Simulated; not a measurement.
**A barrier at the coupled-cluster level**

Start structure (Si$_{2}$H$_{8}$O$_{2}$, closed shell), relaxed at PBE0-D4/def2-TZVP:

```tsv
atom	x (Å)	y (Å)	z (Å)
Si1	0.3392	0.0131	0.3872
H2	1.3375	-0.6141	-0.5168
O3	-1.1131	-0.7119	0.1056
Si4	-2.4090	-0.8004	-0.8758
H5	0.6604	-0.2471	1.8078
H6	0.1977	1.4602	0.0955
H7	3.2432	1.5369	0.1744
O8	2.7986	1.2474	0.9749
H9	-2.8556	0.5608	-1.2799
H10	-3.5102	-1.4823	-0.1512
H11	-2.0816	-1.5749	-2.1033
H12	3.3928	0.6121	1.3818
```

The step: Si₂H₆O ([SiH3][O][SiH3]) + H₂O → Si₂H₆O₂ ([OH][SiH2][O][SiH3]) + H₂; bonds formed: Si1–O8, H2–H7; bonds broken: Si1–H2, H7–O8. Computed with an electronic-structure code (basis: def2-TZVPP and def2-QZVPP); correlated methods freeze the cores. Extrapolation: Hartree–Fock as exp(−7.88 √X), correlation as X^−2.97. Energies below are by CCSD(T) at an estimated basis limit (MP2 extrapolated from triple and quadruple zeta, plus CCSD(T) − MP2 in triple zeta).

(1) What are the electronic barrier and the energy of the step, from the start structure to the end structure? (To be estimated.)

No T1 diagnostic of these runs exceeds 0.013.

Answers

(1) Computed: Barrier 1.688 eV; step energy -0.865 eV (downhill); reverse barrier, their difference, 2.553 eV. Barrier and step energy count from the start structure, the reverse barrier from the end structure.

The saddle point: One imaginary mode of 1125i cm⁻¹.
| pair | start (Å) | saddle (Å) | end (Å) |
| --- | --- | --- | --- |
| Si1–O8 | 2.81 | 1.87 | 1.64 |
| H2–H7 | 2.96 | 1.18 | 0.75 |
| Si1–H2 | 1.49 | 1.77 | 3.93 |
| H7–O8 | 0.96 | 1.10 | 2.68 |

Zero-point energy (harmonic, PBE0-D4): ZPE is 2.132 eV at the start and 2.068 eV at the saddle, so the barrier goes from 1.688 to 1.625 eV.

Labels in which every atom is bracketed show which atoms are joined, not bond orders.

For scale, one of the runs: CCSD(T)/def2-TZVPP, 258 basis functions, launched by `dft run in.yaml --threads 4 --pin off --events-out ev --progress --plain --max-ram 9574MiB`. The run took 2.6 min on 4 CPU threads of an Intel Xeon (shared host), with 5.7 GiB of host memory at its peak.
